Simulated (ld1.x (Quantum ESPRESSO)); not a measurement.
**Pseudopotential generation for Nd (Z = 60): RRKJ, PW91, scalar-relativistic.**

- Element: Nd
- Generator: ld1.x (Quantum ESPRESSO) 7.5
- Type: norm-conserving RRKJ (Kleinman–Bylander form)
- Functional: PW91
- Relativity: scalar-relativistic
- Frozen core: [Xe]
- Valence charge: 6
- Reference configuration: 4f4 5d0 6s2 6p0
- Partial waves: 6s (bound): rc 3.90 bohr; 6p (bound, empty): rc 3.60 bohr; 5d (bound, empty): rc 2.55 bohr; 4f (bound): rc 1.70 bohr
- Local potential: the f channel
- Core correction: none
- rho0: 0.01

All-electron outer shells of the reference configuration (PW91, scalar-relativistic, ld1.x):

| shell | level (eV) | outermost node (bohr) | outermost maximum (bohr) |
| --- | --- | --- | --- |
| 5s | -40.51 | 0.72 | 1.32 |
| 5p | -22.12 | 0.77 | 1.50 |
| 6s | -3.54 | 1.77 | 3.78 |
| 5d | -1.96 | 0.88 | 2.24 |
| 4f | -1.80 | – | 0.67 |
| 6p | -1.26 | 2.14 | 5.04 |

(1) Does this generation succeed?

## Answers

(1) No. ld1.x (Quantum ESPRESSO) 7.5 stopped with "compute_chi: n is too large": the Bessel-function wave could not be built (negative determinant in compute_phi), and the routine for χ then failed on it.

Time and hardware: the calculation behind this lasted 0.19 s of wall time on one thread (processor not recorded).
